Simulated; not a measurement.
Consider the ligand exchange at a Zr–I bond: `[OH][Zr]([OH])([OH])[I]` + `C[SeH]` → `C[Se][Zr]([OH])([OH])[OH]` + HI.

Computed with an electronic-structure code on PBE0-D4/def2-TZVP structures; ΔE is electronic, products minus reactants. CCSD(T)/CBS adds triple-zeta CCSD(T) − MP2 to the extrapolated MP2 energy (def2 sets, frozen cores). Functionals use def2-TZVPP. B3LYP here is the variant with VWN-RPA as its local correlation; programs differ in this. HSE06 is defined as in plane-wave codes. Elements past krypton have def2 core potentials. For I, Se, Zr outer-core shells are correlated without core-valence functions, which leaves a few kJ/mol of doubt a bond. Scalar relativity is left out up to krypton. One conformer a species, not always the lowest.

| level | ΔE (kcal/mol) | difference from CCSD(T)/CBS |
| --- | --- | --- |
| LDA (SPW92) | 14.7 | -0.8 |
| PBE-D4 | 14.4 | -1.1 |
| revPBE-D4 | 14.1 | -1.4 |
| BLYP-D4 | 14.0 | -1.5 |
| r2SCAN-D4 | 15.8 | 0.3 |
| B97M-V | 15.6 | 0.1 |
| PBE0-D4 | 15.8 | 0.3 |
| B3LYP-D4 | 15.2 | -0.3 |
| r2SCANh-D4 | 16.1 | 0.6 |
| r2SCAN0-D4 | 16.6 | 1.1 |
| HSE06-D4 | 15.8 | 0.3 |
| ωB97X-V | 16.5 | 1.0 |
| ωB97M-V | 16.1 | 0.6 |
| B2PLYP | 16.4 | 0.9 |
| PBE-QIDH | 17.0 | 1.5 |
| PBE | 15.2 | -0.3 |
| revPBE | 15.5 | 0.0 |
| r2SCAN | 16.1 | 0.6 |
| PBE0 | 16.4 | 0.9 |
| B3LYP | 16.3 | 0.8 |
| r2SCANh | 16.4 | 0.9 |
| r2SCAN0 | 16.9 | 1.4 |
| HSE06 | 16.5 | 1.0 |
| BHLYP | 17.7 | 2.2 |
| CAM-B3LYP | 16.8 | 1.3 |
| LC-ωPBE | 17.1 | 1.6 |
| RPA@PBE/def2-TZVPP | 14.3 | -1.2 |
| HF/def2-SVP | 20.3 | 4.8 |
| MP2/def2-SVP | 16.5 | 1.0 |
| CCSD/def2-SVP | 16.5 | 1.0 |
| CCSD(T)/def2-SVP | 16.0 | 0.5 |
| HF/def2-TZVPP | 20.2 | 4.7 |
| MP2/def2-TZVPP | 16.2 | 0.7 |
| SCS-MP2/def2-TZVPP | 16.3 | 0.8 |
| CCSD/def2-TZVPP | 15.8 | 0.3 |
| CCSD(T)/def2-TZVPP | 15.3 | -0.2 |
| HF/def2-QZVPP | 20.4 | 4.9 |
| SCS-MP2/def2-QZVPP | 16.6 | 1.1 |
| HF/CBS(def2) | 20.4 | 4.9 |
| MP2/CBS(def2) | 16.5 | 1.0 |
| CCSD(T)/CBS | 15.5 | 0 |

Largest T1 diagnostic among the species: 0.015.

The D4 term adds −1.1 kcal/mol with B3LYP and −0.7 kcal/mol with PBE0; it sums over pairs of atoms, weighted by their polarisabilities, and B3LYP, whose exchange is more repulsive, gets the larger term. From PBE to PBE0 (25 % exact exchange), in def2-TZVPP and without D4, ΔE moves by +1.3 kcal/mol.

CCSD(T)/CBS has its own doubt, a few kJ/mol and more with outer-core shells, so smaller differences from it don't rank the levels.

Wall-clock times of runs on species here (2 to 12 atoms): revPBE-D4/def2-TZVPP single point (4 runs), 0.3 to 5.5 s each on 2 to 4 threads, plus one NVIDIA H100 GPU for one of the runs; r2SCAN0-D4/def2-TZVPP single point (4 runs), 0.6 to 6.5 s each on 2 to 4 threads, plus one NVIDIA H100 GPU for one of the runs; wB97X-V/def2-TZVPP single point (4 runs), 0.9 to 13 s each on 2 to 4 threads, plus one NVIDIA H100 GPU for one of the runs; PBE0-D4/def2-TZVP vibrational analysis (4 runs), 3.6 s to 3.1 min each on 2 to 4 threads, plus one NVIDIA H100 GPU for one of the runs. They ran on AMD EPYC 7R13 or Arm Neoverse V1 (where recorded). Some hosts and some GPUs were shared, so the times are rough. The program was a development build.
